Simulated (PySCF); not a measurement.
The 25-electron isoelectronic series, spin-free X2C

Calculated with PySCF 2.14 from differences of total energies of unrestricted determinants, without spin-orbit coupling. Each ion has its own even-tempered basis scaled to its charge (17s13p7d4f3g for the first); frozen: [Ne]. Ionisation energies in eV.

```
  ion  configuration      UHF      LDA      PBE     PBE0   r2SCAN  MP2 (outer shells)  NIST (with spin-orbit, Breit and QED)
Fm⁷⁵⁺  [Ar] 3d7 (4F)   9882.5   9879.5   9881.9   9882.6   9885.0              9883.7                         9770 ± 100 (t)
Md⁷⁶⁺  [Ar] 3d7 (4F)  10134.6  10131.5  10133.9  10134.7  10137.2             10135.8                        10020 ± 110 (t)
No⁷⁷⁺  [Ar] 3d7 (4F)  10390.0  10386.9  10389.3  10390.1  10392.6             10391.3                        10270 ± 120 (t)
Lr⁷⁸⁺  [Ar] 3d7 (4F)  10648.8  10645.6  10648.1  10648.8  10651.4             10650.0                        10520 ± 120 (t)
Rf⁷⁹⁺  [Ar] 3d7 (4F)  10910.8  10907.5  10910.1  10910.8  10913.4             10912.1                        10780 ± 140 (t)
Db⁸⁰⁺  [Ar] 3d7 (4F)  11176.2  11172.7  11175.3  11176.1  11178.7             11177.4                        11040 ± 150 (t)
Sg⁸¹⁺  [Ar] 3d7 (4F)  11444.8  11441.3  11444.0  11444.7  11447.4             11446.1                        11300 ± 160 (t)
Bh⁸²⁺  [Ar] 3d7 (4F)  11716.9  11713.2  11716.0  11716.8  11719.4             11718.1                        11560 ± 170 (t)
Hs⁸³⁺  [Ar] 3d7 (4F)  11992.2  11988.5  11991.3  11992.1  11994.8             11993.5                        11830 ± 190 (t)
Mt⁸⁴⁺  [Ar] 3d7 (4F)  12270.9  12267.1  12269.9  12270.7  12273.5             12272.1                        12100 ± 200 (t)
```

Each ion has its own basis, which adds noise of up to about 0.1 % along the series.

NIST values marked (s) are semi-empirical, (t) theoretical. Open shells are high-spin determinants of the terms that Hund's rules give; for the heavier ions, far from LS coupling, these are not the ground levels.

Spin-orbit coupling of the open shells is absent from the calculated values and included in NIST's; it grows fast with Z.
